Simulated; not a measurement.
The numbers below are computed, except where a source is named.
Species: Rf0.1+. Configuration: [Hg] 5f14 6p5.9 6d2 7s2 (fractional occupations, a model configuration).

Level of theory: Dirac Kohn-Sham, LDA (Slater exchange, Perdew-Wang correlation), spin-unpolarised, spherical densities, point nucleus; open shells are shared between the two j in proportion to 2j + 1 (a radial shooting solver on a logarithmic mesh with Libxc functionals).

Energy parts (eV):
| part | energy |
|---|---|
| total | -1054711.60 |
| kinetic | 1414765.76 |
| electron-nucleus | -2838569.33 |
| Hartree | 385086.89 |
| exchange-correlation | -15994.92 |

Orbitals (lengths in bohr, moments of r in powers of bohr):
| orbital | occ. | eigenvalue (eV) | <r> | <1/r> | small-component weight |
|---|---|---|---|---|---|
| 1s1/2 | 2 | -157672.1 | 0.01120 | 158.2 | 1.72e-01 |
| 2s1/2 | 2 | -30934.32 | 0.04611 | 41.20 | 4.16e-02 |
| 2p1/2 | 2 | -29920.44 | 0.03661 | 40.96 | 4.17e-02 |
| 2p3/2 | 4 | -22717.60 | 0.04864 | 26.30 | 3.31e-02 |
| 3s1/2 | 2 | -8100.555 | 0.1212 | 14.66 | 1.45e-02 |
| 3p1/2 | 2 | -7644.718 | 0.1130 | 14.51 | 1.45e-02 |
| 3p3/2 | 4 | -5932.343 | 0.1345 | 10.60 | 1.19e-02 |
| 3d3/2 | 4 | -5256.255 | 0.1151 | 10.51 | 1.18e-02 |
| 3d5/2 | 6 | -4938.975 | 0.1211 | 9.846 | 1.12e-02 |
| 4s1/2 | 2 | -2206.800 | 0.2608 | 6.265 | 5.51e-03 |
| 4p1/2 | 2 | -1995.489 | 0.2575 | 6.136 | 5.40e-03 |
| 4p3/2 | 4 | -1522.243 | 0.2980 | 4.798 | 4.41e-03 |
| 4d3/2 | 4 | -1201.450 | 0.2905 | 4.630 | 4.19e-03 |
| 4d5/2 | 6 | -1119.838 | 0.3018 | 4.394 | 3.98e-03 |
| 4f5/2 | 6 | -696.8079 | 0.2827 | 4.167 | 3.63e-03 |
| 4f7/2 | 8 | -673.6120 | 0.2880 | 4.079 | 3.54e-03 |
| 5s1/2 | 2 | -523.9661 | 0.5246 | 2.866 | 1.98e-03 |
| 5p1/2 | 2 | -434.9567 | 0.5384 | 2.745 | 1.87e-03 |
| 5p3/2 | 4 | -307.3286 | 0.6223 | 2.225 | 1.48e-03 |
| 5d3/2 | 4 | -180.4390 | 0.6730 | 2.009 | 1.25e-03 |
| 5d5/2 | 6 | -161.8770 | 0.7008 | 1.910 | 1.16e-03 |
| 6s1/2 | 2 | -78.2730 | 1.141 | 1.197 | 4.96e-04 |
| 6p1/2 | 1.96667 | -50.7315 | 1.259 | 1.069 | 4.04e-04 |
| 6p3/2 | 3.93333 | -30.1261 | 1.540 | 0.8414 | 2.67e-04 |
| 5f5/2 | 6 | -19.8412 | 0.9298 | 1.427 | 6.92e-04 |
| 5f7/2 | 8 | -16.8497 | 0.9605 | 1.383 | 6.56e-04 |
| 7s1/2 | 2 | -6.7042 | 3.222 | 0.3916 | 5.64e-05 |
| 6d3/2 | 0.8 | -3.6631 | 2.575 | 0.5097 | 9.43e-05 |
| 6d5/2 | 1.2 | -2.7291 | 2.858 | 0.4602 | 7.61e-05 |

The highest occupied level is 6d5/2 at -2.729 eV. Summed over all electrons, <r^2> = 85.96 bohr^2, which gives a Langevin (diamagnetic) susceptibility term of -68.1 x 10^-6 cm^3/mol. The density falls to 0.001 e/bohr^3 at r = 4.92 bohr.

Time and hardware: the run behind this took 0.32 s (wall time) on one thread (processor not recorded).
